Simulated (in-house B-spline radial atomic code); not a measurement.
Values are calculated unless marked as measured or tabulated.
C6 from the polarisability at imaginary frequency: neutral copernicium

BSE on G0W0@HF linear response of the closed shell [Rn] 5f14 6d10 7s2, from a B-spline radial code for spherical atoms; scalar-relativistic (spin-free one-electron X2C), finite nucleus, no spin-orbit coupling; shells from n = 5 respond.

The dispersion coefficient of two like species is C6 = (3/π) ∫ α(iu)² du from 0 to ∞.

```
u (hartree)  α(iu) (bohr³)
          0          26.04
       0.03          25.94
       0.07          25.48
       0.12          24.48
        0.2          22.26
        0.3           19.2
       0.45          15.22
        0.7          10.76
          1          7.658
        1.5          4.902
        2.5          2.582
          5         0.9881
```

Problem. Fit one oscillator, α(iu) = α(0)/(1 + u²/ω²), through u = 0.3 and estimate C6.

Solution. From α(0)/α(iu) − 1 = 26.04/19.2 − 1 = 0.3562, ω = u/√0.3562 = 0.5026 hartree (13.7 eV). London's formula gives C6 = (3/4) α(0)² ω = 0.75 × 26.04² × 0.5026 = 255.6 hartree·bohr⁶, and the oscillator holds f = α(0) ω² = 6.58 electrons, of a sum of oscillator strengths of 60.8.

Problem. How does that compare with the full integral?

Solution. The program's quadrature over all excitations gives C6 = 302.2, so the single oscillator is off by -15.4 %. At the last point the fit gives α = 0.261 against 0.988: higher excitations, and deeper shells where there are any, keep the true curve higher at large u.

Time and hardware: the calculation behind this took 1.7 min on one thread of Arm Neoverse N1. The host was shared, so the time is rough.
